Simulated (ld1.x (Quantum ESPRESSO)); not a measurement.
## hafnium (Hf): ultrasoft pseudisation with PBE, fully relativistic reference atom.

The input file (ld1.x (Quantum ESPRESSO) 7.5):

```
&input
   title='Hf', zed=72., rel=2, dft='PBE', iswitch=3,
   config='[Xe] 4f14 5d2 6s2 6p0', rel_dist='average',
   nld=5, rlderiv=2.75, eminld=-7.0, emaxld=5.0, deld=0.02
 /
 &inputp
   pseudotype=3, tm=.true., lloc=-1, rcloc=2.25,
   nlcc=.false.,
   which_augfun='PSQ', rmatch_augfun_nc=.true.,
   file_pseudopw='Hf.UPF', file_wfcaegen='ae.wfc', file_wfcncgen='nc.wfc', file_beta='beta', file_chi='chi', file_wfcusgen='us.wfc'
 /
6
5S  1  0   2.00   0.00  1.50  1.85  0.0
6S  2  0   2.00   0.00  1.50  1.85  0.0
5P  2  1   6.00   0.00  1.75  2.05  0.0
6P  3  1   0.00   0.00  1.75  2.05  0.0
5D  3  2   2.00   0.00  2.25  2.55  0.0
5D  3  2   0.00   0.20  2.25  2.55  0.0
 &test
   configts(1)='5s2 5p6 5d2 6s2 6p0'
 /
```

Command:

```bash
ld1.x < Hf.in > Hf.out
```

The program printed (shortened: banner, matrices, multipoles, cross overlaps and the repeated all-electron block are left out):

```
Program LD1 v.7.5
     --------------------------- All-electron run ----------------------------

     Hf
     dirac relativistic calculation

     atomic number is 72.00
     dft =PBE   lsd =0 sic =0 latt =0  beta=0.20 tr2=1.0E-14
     Exchange-correlation= PBE
                           (   1   4   3   4   0   0   0)
     mesh =1271 r(mesh) =  99.31870 a.u. xmin = -7.00 dx = 0.01250
     1 Ry =  13.60569312 eV, c = 137.03599908

     n l j   nl                  e(Ry)          e(Ha)          e(eV)
     Spin orbit split results
     1 0 0.5 1S 1( 2.00)     -4792.2033     -2396.1016    -65201.2471
     2 0 0.5 2S 1( 2.00)      -819.0143      -409.5072    -11143.2574
     2 1 0.5 2P 1( 2.00)      -782.1419      -391.0709    -10641.5825
     2 1 1.5 2P 1( 4.00)      -694.5347      -347.2673     -9449.6257
     3 0 0.5 3S 1( 2.00)      -186.6039       -93.3019     -2538.8748
     3 1 0.5 3P 1( 2.00)      -170.2746       -85.1373     -2316.7039
     3 1 1.5 3P 1( 4.00)      -151.4998       -75.7499     -2061.2593
     4 0 0.5 4S 1( 2.00)       -37.5930       -18.7965      -511.4792
     4 1 0.5 4P 1( 2.00)       -30.9054       -15.4527      -420.4898
     4 1 1.5 4P 1( 4.00)       -26.6095       -13.3048      -362.0408
     3 2 1.5 3D 1( 4.00)      -123.8959       -61.9480     -1685.6899
     3 2 2.5 3D 1( 6.00)      -119.8018       -59.9009     -1629.9859
     5 0 0.5 5S 1( 2.00)        -4.9143        -2.4572       -66.8625
     5 1 0.5 5P 1( 2.00)        -3.0241        -1.5121       -41.1450
     5 1 1.5 5P 1( 4.00)        -2.4532        -1.2266       -33.3773
     4 2 1.5 4D 1( 4.00)       -15.6282        -7.8141      -212.6332
     4 2 2.5 4D 1( 6.00)       -14.8416        -7.4208      -201.9309
     4 3 2.5 4F 1( 6.00)        -1.3050        -0.6525       -17.7557
     4 3 3.5 4F 1( 8.00)        -1.1769        -0.5884       -16.0120
     5 2 1.5 5D 1( 0.80)        -0.2180        -0.1090        -2.9665
     5 2 2.5 5D 1( 1.20)        -0.1851        -0.0925        -2.5182
     6 0 0.5 6S 1( 2.00)        -0.3756        -0.1878        -5.1104
     6 1 0.5 6P 1( 0.00)        -0.1235        -0.0618        -1.6804
     6 1 1.5 6P 1( 0.00)        -0.0952        -0.0476        -1.2957
     Averaged results
     1 0     1S 1( 2.00)     -4792.2033     -2396.1016    -65201.2471
     2 0     2S 1( 2.00)      -819.0143      -409.5072    -11143.2574
     2 1     2P 1( 6.00)      -723.7371      -361.8685     -9846.9446
     3 0     3S 1( 2.00)      -186.6039       -93.3019     -2538.8748
     3 1     3P 1( 6.00)      -157.7580       -78.8790     -2146.4075
     4 0     4S 1( 2.00)       -37.5930       -18.7965      -511.4792
     4 1     4P 1( 6.00)       -28.0415       -14.0207      -381.5238
     3 2     3D 1(10.00)      -121.4394       -60.7197     -1652.2675
     5 0     5S 1( 2.00)        -4.9143        -2.4572       -66.8625
     5 1     5P 1( 6.00)        -2.6435        -1.3217       -35.9665
     4 2     4D 1(10.00)       -15.1563        -7.5781      -206.2118
     4 3     4F 1(14.00)        -1.2318        -0.6159       -16.7593
     5 2     5D 1( 2.00)        -0.1983        -0.0991        -2.6975
     6 0     6S 1( 2.00)        -0.3756        -0.1878        -5.1104
     6 1     6P 1( 0.00)        -0.1047        -0.0523        -1.4240

     final scf error:  8.2E-15 reached in  26 iterations

     Etot =  -30195.380863 Ry,  -15097.690431 Ha, -410829.085752 eV

     Ekin =   33784.164166 Ry,   16892.082083 Ha,  459656.970059 eV
     Encl =  -75208.267360 Ry,  -37604.133680 Ha,-1023260.606015 eV
     Eh   =   11848.111250 Ry,    5924.055625 Ha,  161201.765751 eV
     Exc  =    -619.388918 Ry,    -309.694459 Ha,   -8427.215546 eV

     normalization and overlap integrals

     s(1S/1S) =  1.000000  <r> =   0.0190  <r2> =    0.0005  r(max) =   0.0120
     s(2S/2S) =  1.000000  <r> =   0.0798  <r2> =    0.0076  r(max) =   0.0679
     s(2P/2P) =  1.000000  <r> =   0.0661  <r2> =    0.0054  r(max) =   0.0516
     s(2P/2P) =  1.000000  <r> =   0.0738  <r2> =    0.0066  r(max) =   0.0577
     s(3S/3S) =  1.000000  <r> =   0.2081  <r2> =    0.0497  r(max) =   0.1917
     s(3P/3P) =  1.000000  <r> =   0.1981  <r2> =    0.0457  r(max) =   0.1801
     s(3P/3P) =  1.000000  <r> =   0.2125  <r2> =    0.0524  r(max) =   0.1941
     s(4S/4S) =  1.000000  <r> =   0.4681  <r2> =    0.2477  r(max) =   0.4375
     s(4P/4P) =  1.000000  <r> =   0.4746  <r2> =    0.2567  r(max) =   0.4375
     s(4P/4P) =  1.000000  <r> =   0.5075  <r2> =    0.2932  r(max) =   0.4657
     s(3D/3D) =  1.000000  <r> =   0.1863  <r2> =    0.0408  r(max) =   0.1531
     s(3D/3D) =  1.000000  <r> =   0.1908  <r2> =    0.0426  r(max) =   0.1570
     s(5S/5S) =  1.000000  <r> =   1.1358  <r2> =    1.4524  r(max) =   1.0109
     s(5P/5P) =  1.000000  <r> =   1.2667  <r2> =    1.8245  r(max) =   1.1033
     s(5P/5P) =  1.000000  <r> =   1.3771  <r2> =    2.1599  r(max) =   1.1893
     s(4D/4D) =  1.000000  <r> =   0.5285  <r2> =    0.3244  r(max) =   0.4657
     s(4D/4D) =  1.000000  <r> =   0.5400  <r2> =    0.3385  r(max) =   0.4775
     s(4F/4F) =  1.000000  <r> =   0.6707  <r2> =    0.5827  r(max) =   0.4542
     s(4F/4F) =  1.000000  <r> =   0.6836  <r2> =    0.6079  r(max) =   0.4599
     s(5D/5D) =  1.000000  <r> =   2.4371  <r2> =    7.4458  r(max) =   1.6667
     s(5D/5D) =  1.000000  <r> =   2.5725  <r2> =    8.3462  r(max) =   1.7304
     s(6S/6S) =  1.000000  <r> =   3.4513  <r2> =   13.5983  r(max) =   2.8888
     s(6P/6P) =  1.000000  <r> =   4.7785  <r2> =   26.6565  r(max) =   3.8032
     s(6P/6P) =  1.000000  <r> =   5.2802  <r2> =   32.5813  r(max) =   4.1509

     ------------------------ End of All-electron run ------------------------

     --------------------- Generating US pseudopotential ---------------------

      Generating local potential from pseudized AE potential:
      Matching radius rcloc =   2.2500

      Local pseudo, rcloc= 2.278 Estimated cut-off energy=     4.79 Ry

     Fully relativistic calculation: |psi|^2

     Wfc 5S LC norm =  0.99962924 SC norm =  0.00037074 missing  0.00000001

     Wfc 6S LC norm =  0.99996083 SC norm =  0.00003683 missing  0.00000234

     Wfc 5P LC norm =  0.99970316 SC norm =  0.00029681 missing  0.00000003

     Wfc 5P LC norm =  0.99974700 SC norm =  0.00025281 missing  0.00000019

     Wfc 6P LC norm =  0.99998062 SC norm =  0.00001898 missing  0.00000040

     Wfc 6P LC norm =  0.99998410 SC norm =  0.00001316 missing  0.00000274

     Wfc 5D LC norm =  0.99991257 SC norm =  0.00008739 missing  0.00000004

     Wfc 5D LC norm =  0.99992087 SC norm =  0.00007506 missing  0.00000408
      Wfc-us  5S rcutus= 1.865  Estimated cut-off energy=    15.95 Ry
      Wfc-us  6S rcutus= 1.865  Estimated cut-off energy=    32.20 Ry
      Wfc-us  5P rcutus= 2.061  Estimated cut-off energy=    20.22 Ry
      Wfc-us  5P rcutus= 2.061  Estimated cut-off energy=    19.88 Ry
      Wfc-us  6P rcutus= 2.061  Estimated cut-off energy=    37.52 Ry
      Wfc-us  6P rcutus= 2.061  Estimated cut-off energy=    36.05 Ry
      Wfc-us  5D rcutus= 2.581  Estimated cut-off energy=    17.21 Ry
      Wfc-us  5D rcutus= 2.581  Estimated cut-off energy=    17.14 Ry
      Wfc-us  5D rcutus= 2.581  Estimated cut-off energy=    19.55 Ry
      Wfc-us  5D rcutus= 2.581  Estimated cut-off energy=    19.00 Ry

     Q pseudized with Bessel functions
     Expected ecutrho=     164.3257 due to l1=  0   l2=  2

     ------------------- End of pseudopotential generation -------------------

     Computing logarithmic derivative in   2.76517
     Computing logarithmic derivative in   2.76517
     Computing the partial wave expansion
     R is outside the sphere for l=    0 j= 0.50
     R is outside the sphere for l=    0 j= 0.50
     R is outside the sphere for l=    1 j= 0.50
     R is outside the sphere for l=    1 j= 0.50
     R is outside the sphere for l=    1 j= 1.50
     R is outside the sphere for l=    1 j= 1.50
     R is outside the sphere for l=    2 j= 1.50
     R is outside the sphere for l=    2 j= 1.50
     R is outside the sphere for l=    2 j= 2.50
     R is outside the sphere for l=    2 j= 2.50

     ---------------------- Testing the pseudopotential ----------------------

     Hf
     dirac relativistic calculation

     atomic number is 72.00   valence charge is 12.00
     dft =PBE   lsd =0 sic =0 latt =0  beta=0.20 tr2=1.0E-14
     mesh =1271 r(mesh) =  99.31870 xmin = -7.00 dx = 0.01250

     n l  j  nl             e AE (Ry)       e PS (Ry)    De AE-PS (Ry)
     1 0 0.5 5S   1( 2.00)       -4.91430       -4.91430       -0.00000
     2 1 0.5 5P   1( 2.00)       -3.02410       -3.02410       -0.00000
     2 1 1.5 5P   1( 4.00)       -2.45318       -2.45318        0.00000
     3 2 1.5 5D   1( 0.80)       -0.21804       -0.21804        0.00000
     3 2 2.5 5D   1( 1.20)       -0.18508       -0.18509        0.00000
     2 0 0.5 6S   1( 2.00)       -0.37561       -0.37561        0.00000
     3 1 0.5 6P   1( 0.00)       -0.12351       -0.12351       -0.00000
     3 1 1.5 6P   1( 0.00)       -0.09523       -0.09523       -0.00000

     eps = 7.0E-15  iter = 26

     Etot =  -30195.380863 Ry,  -15097.690431 Ha, -410829.085752 eV
     Etotps =   -99.378006 Ry,     -49.689003 Ha,   -1352.106658 eV

     Ekin =      30.520411 Ry,      15.260205 Ha,     415.251345 eV
     Encl =    -183.845765 Ry,     -91.922883 Ha,   -2501.349061 eV
     Ehrt =      75.989791 Ry,      37.994895 Ha,    1033.893772 eV
     Ecxc =     -11.546317 Ry,      -5.773159 Ha,    -157.095651 eV
     Epseu=     -10.496125 Ry,      -5.248063 Ha,    -142.807062 eV

     ---------------------- End of pseudopotential test ----------------------
```

The ghost test of this file was not conclusive. Its overlap operator is not positive definite in a basis up to 400 Ry (lowest eigenvalue s -0.48), so the file is unfit for use: the generalised eigenproblem breaks down once the basis is large enough, and its test numbers describe a broken file.

Generation and configuration tests took about 2.2 s on one core of a shared server CPU.
